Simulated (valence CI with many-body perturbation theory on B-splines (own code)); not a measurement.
# Ds¹⁰³⁺: electric-dipole lines

Level of theory: configuration interaction combined with many-body perturbation theory (CI+MBPT): five valence electrons over a frozen Dirac-Fock core [He], radial functions for each j: 11 s, 11 p, 10 d, 8 f, 5 g, 2 h, with the one-electron correlation potential Σ1, the two-electron term Σ2, the three-electron term Σ3, Breit, model QED; selected CI, second order for the rest, scaled by the run's own slope (own B-spline code, finite nucleus).

The last digits are not significant, and no measured levels were compared; by estimate large intervals hold to a few tenths of a per cent, small ones and those within an open d or f shell to about a per cent. Among the levels kept, up to 5000 cm⁻¹ of a level comes from second order outside the variational space, and about a tenth of that is noise between levels of different J, which matters for small intervals.

Lines 201 to 250 of 600 in falling wavelength, among levels below 35933 eV, chosen from the strongest by gf and those to the six lowest levels. Wavelengths and rates use the calculated energies. Electric multipoles are in the length gauge, E1 and E2 with the static RPA response of the core. Weak lines are less certain than strong ones. Lines between different terms over intervals too small for the method are left out, as are lines whose strength nearly cancels.

Levels are named by their leading jj configuration (3d3/2^4 stands for four electrons in 3d with j = 3/2), which in mixed levels can hold well under half, so a name can repeat and another be missing. Letters in brackets count levels of one name in rising energy.

```
λ vac (nm)                               Upper                               Lower   A (s⁻¹)  S (a.u.)
    0.4031  (2s^2 2p1/2 2p3/2 3d3/2) J=1/2 [b]  (2s^2 2p1/2 2p3/2 3p1/2) J=3/2 [b]  5.18e+13  3.35e-03
    0.3985  (2s 2p1/2^2 2p3/2 3d3/2) J=5/2 [a]  (2s 2p1/2^2 2p3/2 3p1/2) J=3/2 [a]  3.89e+13  7.28e-03
    0.3978  (2s 2p1/2^2 2p3/2 3p3/2) J=3/2 [a]     (2s 2p1/2^2 2p3/2 3s) J=3/2 [a]  8.49e+13  1.06e-02
    0.3977          (2s^2 2p1/2^2 3d3/2) J=3/2          (2s^2 2p1/2^2 3p1/2) J=1/2  8.36e+13  1.04e-02
    0.3975  (2s 2p1/2^2 2p3/2 3d3/2) J=5/2 [a]      (2s 2p1/2^2 2p3/2 3p1/2) J=5/2  4.47e+13  8.31e-03
    0.3975  (2s 2p1/2^2 2p3/2 3d3/2) J=3/2 [b]  (2s 2p1/2^2 2p3/2 3p1/2) J=3/2 [b]  3.64e+13  4.52e-03
    0.3973  (2s 2p1/2^2 2p3/2 3d3/2) J=3/2 [b]      (2s 2p1/2^2 2p3/2 3p1/2) J=1/2  4.65e+13  5.76e-03
    0.3972  (2s 2p1/2^2 2p3/2 3d3/2) J=5/2 [b]  (2s 2p1/2^2 2p3/2 3p1/2) J=3/2 [b]  8.26e+13  1.53e-02
    0.3971  (2s 2p1/2^2 2p3/2 3p3/2) J=5/2 [b]     (2s 2p1/2^2 2p3/2 3s) J=3/2 [b]  9.60e+13  1.78e-02
    0.3968  (2s 2p1/2^2 2p3/2 3d3/2) J=3/2 [a]  (2s 2p1/2^2 2p3/2 3p1/2) J=3/2 [a]  6.70e+13  8.27e-03
    0.3964      (2s 2p1/2^2 2p3/2 3d3/2) J=7/2      (2s 2p1/2^2 2p3/2 3p1/2) J=5/2  8.40e+13  2.07e-02
    0.3964  (2s^2 2p1/2 2p3/2 3p3/2) J=1/2 [a]     (2s^2 2p1/2 2p3/2 3s) J=3/2 [b]  2.92e+13  1.80e-03
    0.3961  (2s^2 2p1/2 2p3/2 3d3/2) J=5/2 [a]      (2s^2 2p1/2 2p3/2 3p1/2) J=5/2  2.27e+13  4.18e-03
    0.3961  (2s^2 2p1/2 2p3/2 3p3/2) J=3/2 [a]     (2s^2 2p1/2 2p3/2 3s) J=3/2 [b]  7.00e+13  8.59e-03
    0.3959  (2s 2p1/2^2 2p3/2 3d3/2) J=3/2 [a]      (2s 2p1/2^2 2p3/2 3p1/2) J=5/2  1.74e+13  2.13e-03
    0.3955  (2s^2 2p1/2 2p3/2 3d3/2) J=5/2 [a]  (2s^2 2p1/2 2p3/2 3p1/2) J=3/2 [a]  6.15e+13  1.13e-02
    0.3954  (2s 2p1/2^2 2p3/2 3p3/2) J=5/2 [b]          (2s^2 2p1/2^2 4p3/2) J=3/2  5.47e+12  1.00e-03
    0.3953  (2s^2 2p1/2 2p3/2 3p3/2) J=1/2 [a]         (2s^2 2p1/2 2p3/2 3s) J=1/2  7.05e+13  4.30e-03
    0.3950  (2s^2 2p1/2 2p3/2 3p3/2) J=3/2 [a]         (2s^2 2p1/2 2p3/2 3s) J=1/2  2.28e+13  2.78e-03
    0.3949  (2s^2 2p1/2 2p3/2 3p3/2) J=5/2 [a]         (2s^2 2p1/2 2p3/2 3s) J=5/2  5.17e+12  9.42e-04
    0.3949  (2s^2 2p1/2 2p3/2 3d3/2) J=3/2 [a]  (2s^2 2p1/2 2p3/2 3p1/2) J=3/2 [a]  2.91e+13  3.53e-03
    0.3949  (2s 2p1/2^2 2p3/2 3d3/2) J=1/2 [a]  (2s 2p1/2^2 2p3/2 3p1/2) J=3/2 [a]  8.59e+13  5.22e-03
    0.3946  (2s 2p1/2^2 2p3/2 3d3/2) J=1/2 [b]  (2s 2p1/2^2 2p3/2 3p1/2) J=3/2 [b]  9.43e+12  5.72e-04
    0.3946  (2s^2 2p1/2 2p3/2 3d3/2) J=3/2 [a]      (2s^2 2p1/2 2p3/2 3p1/2) J=1/2  4.73e+13  5.73e-03
    0.3945  (2s 2p1/2^2 2p3/2 3d3/2) J=1/2 [b]      (2s 2p1/2^2 2p3/2 3p1/2) J=1/2  7.54e+13  4.57e-03
    0.3945      (2s^2 2p1/2 2p3/2 3d3/2) J=7/2      (2s^2 2p1/2 2p3/2 3p1/2) J=5/2  8.50e+13  2.06e-02
    0.3942      (2s^2 2p1/2 2p3/2 3p3/2) J=7/2         (2s^2 2p1/2 2p3/2 3s) J=5/2  1.17e+14  2.83e-02
    0.3941  (2s^2 2p1/2 2p3/2 3p3/2) J=3/2 [a]         (2s^2 2p1/2 2p3/2 3s) J=5/2  1.54e+13  1.86e-03
    0.3939  (2s 2p1/2^2 2p3/2 3p3/2) J=5/2 [a]     (2s 2p1/2^2 2p3/2 3s) J=3/2 [a]  4.63e+13  8.38e-03
    0.3937      (2s 2p1/2^2 2p3/2 3p3/2) J=7/2         (2s 2p1/2^2 2p3/2 3s) J=5/2  1.17e+14  2.83e-02
    0.3936  (2s^2 2p1/2 2p3/2 3p3/2) J=5/2 [a]     (2s^2 2p1/2 2p3/2 3s) J=3/2 [a]  1.13e+14  2.05e-02
    0.3935  (2s 2p1/2^2 2p3/2 3p3/2) J=3/2 [b]     (2s 2p1/2^2 2p3/2 3s) J=3/2 [b]  3.98e+13  4.79e-03
    0.3931  (2s^2 2p1/2 2p3/2 3p3/2) J=1/2 [a]     (2s^2 2p1/2 2p3/2 3s) J=3/2 [a]  1.69e+13  1.01e-03
    0.3928  (2s^2 2p1/2 2p3/2 3d3/2) J=1/2 [a]  (2s^2 2p1/2 2p3/2 3p1/2) J=3/2 [a]  5.32e+12  3.19e-04
    0.3928  (2s^2 2p1/2 2p3/2 3p3/2) J=3/2 [a]     (2s^2 2p1/2 2p3/2 3s) J=3/2 [a]  7.78e+12  9.31e-04
    0.3926  (2s^2 2p1/2 2p3/2 3d3/2) J=1/2 [a]      (2s^2 2p1/2 2p3/2 3p1/2) J=1/2  7.65e+13  4.57e-03
    0.3923  (2s 2p1/2^2 2p3/2 3p3/2) J=1/2 [a]     (2s 2p1/2^2 2p3/2 3s) J=3/2 [a]  9.15e+13  5.45e-03
    0.3922  (2s 2p1/2^2 2p3/2 3p3/2) J=1/2 [b]     (2s 2p1/2^2 2p3/2 3s) J=3/2 [b]  5.32e+12  3.17e-04
    0.3920  (2s^2 2p1/2 2p3/2 3d3/2) J=5/2 [b]      (2s^2 2p1/2 2p3/2 3p1/2) J=5/2  2.31e+13  4.12e-03
    0.3918  (2s 2p1/2^2 2p3/2 3p3/2) J=3/2 [b]          (2s^2 2p1/2^2 4p3/2) J=3/2  1.56e+12  1.85e-04
    0.3916          (2s^2 2p1/2^2 3p3/2) J=3/2             (2s^2 2p1/2^2 3s) J=1/2  1.20e+14  1.43e-02
    0.3914  (2s^2 2p1/2 2p3/2 3d3/2) J=5/2 [b]  (2s^2 2p1/2 2p3/2 3p1/2) J=3/2 [a]  8.81e+12  1.56e-03
    0.3913  (2s^2 2p1/2 2p3/2 3d3/2) J=3/2 [b]      (2s^2 2p1/2 2p3/2 3p1/2) J=5/2  1.79e+13  2.12e-03
    0.3908  (2s 2p1/2^2 2p3/2 3p3/2) J=3/2 [a]         (2s 2p1/2^2 2p3/2 3s) J=5/2  2.39e+13  2.81e-03
    0.3907  (2s^2 2p1/2 2p3/2 3d3/2) J=3/2 [b]  (2s^2 2p1/2 2p3/2 3p1/2) J=3/2 [a]  1.90e+13  2.24e-03
    0.3903  (2s 2p1/2^2 2p3/2 3p3/2) J=3/2 [b]         (2s 2p1/2^2 2p3/2 3s) J=1/2  5.12e+13  6.01e-03
    0.3903  (2s^2 2p1/2 2p3/2 3d5/2) J=3/2 [a]     (2s 2p1/2^2 2p3/2 3s) J=3/2 [b]  1.09e+13  1.28e-03
    0.3899  (2s^2 2p1/2 2p3/2 3p3/2) J=3/2 [b]     (2s^2 2p1/2 2p3/2 3s) J=3/2 [b]  2.22e+13  2.60e-03
    0.3894  (2s^2 2p1/2 2p3/2 3p3/2) J=5/2 [b]     (2s^2 2p1/2 2p3/2 3s) J=3/2 [b]  5.97e+13  1.04e-02
    0.3890  (2s 2p1/2^2 2p3/2 3p3/2) J=1/2 [b]         (2s 2p1/2^2 2p3/2 3s) J=1/2  9.24e+13  5.37e-03
```

The run behind this took 87 s (wall time) on one thread of Arm Neoverse V1. The host was shared with other jobs, which can slow a run.
